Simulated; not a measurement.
Input (PBE/def2-TZVP):

Input:
```yaml
crystal:
  periodic: [false, false, false]
  atoms:
    - {symbol: Sc, position_ang: [-0.00000000, -0.00000000, -0.99845799]}
    - {symbol: Cl, position_ang: [0.00000000, 0.00000000, 1.23338929]}
basis:
  gaussian:
    orbitals: def2-TZVP
hamiltonian:
  xc: {name: PBE}
relax: {f_tol: 0.003, max_steps: 100}
```

End of the output:

```
integrals: 0.02 GiB planned
704 factors; their error is unknown
mean field: 0.18 GiB planned
mean field evaluation 1: about -33202.7842 eV, gradient 5.4e1 eV
mean field evaluation 2: about -33191.7860 eV, gradient 9.2e1 eV
mean field evaluation 4: about -33211.4968 eV, gradient 1.1e1 eV
mean field evaluation 8: about -33211.8399 eV, gradient 1.6e-1 eV
mean field evaluation 16: about -33211.8007 eV, gradient 2.3e-3 eV
mean field evaluation 32: about -33206.2137 eV, gradient 3.8e1 eV
mean field evaluation 64: about -33209.1680 eV, gradient 7.9e-4 eV
mean field evaluation 96: about -33208.5009 eV, gradient 1.1e1 eV
mean field -33211.80066437 eV, -1220.5111626484 hartree, gradient 1.0e-5 eV, S^2 0.000000; 10 other end points of the search recorded, 0 dependent functions left out
the calculation of the forces begins
reference -33211.80069983 eV, -1220.5111639519 hartree; 19, 19 occupied and 63, 63 virtual orbitals, 704 factors
relax step   1: F+E_penalty+E_count = -33211.80066437 eV  Δ(F+E_penalty+E_count) = +0.000e0 eV  max|allowed force component| = 2.330e-1 eV/Å  Δτ_max = 0.0000 Å  (323 SCF iters, accepted)
these checks for a lower state are left out or cut short: starts, cluster_reference, orbital_swaps, neighbouring_geometries, increment
integrals: 0.02 GiB planned
704 factors; their error is unknown
mean field: 0.18 GiB planned
mean field -33211.80257399 eV, -1220.5112328258 hartree, gradient 1.1e-5 eV, S^2 0.000000; 0 other end points of the search recorded, 0 dependent functions left out
the calculation of the forces begins
reference -33211.80260942 eV, -1220.5112341279 hartree; 19, 19 occupied and 63, 63 virtual orbitals, 704 factors
relax step   2: F+E_penalty+E_count = -33211.80257399 eV  Δ(F+E_penalty+E_count) = -1.910e-3 eV  max|allowed force component| = 3.193e-2 eV/Å  Δτ_max = 0.0072 Å  (36 SCF iters, accepted)
these checks for a lower state are left out or cut short: starts, cluster_reference, orbital_swaps, neighbouring_geometries, increment
integrals: 0.02 GiB planned
704 factors; their error is unknown
mean field: 0.18 GiB planned
mean field -33211.80260905 eV, -1220.5112341141 hartree, gradient 5.1e-5 eV, S^2 0.000000; 0 other end points of the search recorded, 0 dependent functions left out
the calculation of the forces begins
reference -33211.80264447 eV, -1220.5112354160 hartree; 19, 19 occupied and 63, 63 virtual orbitals, 704 factors
relax step   3: F+E_penalty+E_count = -33211.80260905 eV  Δ(F+E_penalty+E_count) = -3.506e-5 eV  max|allowed force component| = 5.861e-4 eV/Å  Δτ_max = 0.0011 Å  (22 SCF iters, accepted)
integrals: 0.02 GiB planned
704 factors; their error is unknown
mean field: 0.18 GiB planned
mean field evaluation 128: about -33210.4171 eV, gradient 2.4e1 eV
mean field evaluation 160: about -33208.9335 eV, gradient 1.1e1 eV
mean field evaluation 192: about -33211.7520 eV, gradient 1.7e0 eV
mean field evaluation 224: about -33211.8026 eV, gradient 5.1e-5 eV
mean field -33211.80260905 eV, -1220.5112341141 hartree, gradient 5.1e-5 eV, S^2 0.000000; 10 other end points of the search recorded, 0 dependent functions left out
the calculation of the forces begins
reference -33211.80264447 eV, -1220.5112354160 hartree; 19, 19 occupied and 63, 63 virtual orbitals, 704 factors
Total energy: -33211.80264447 eV, -1220.5112354160 hartree
Atom 0 at     0.000000     0.000000    -0.990192 Å, force    -0.000000     0.000000    -0.000586 eV/Å
Atom 1 at    -0.000000    -0.000000     1.225123 Å, force     0.000000    -0.000000     0.000586 eV/Å
Dipole moment:    -0.000000     0.000000    -0.540048 e Å
```
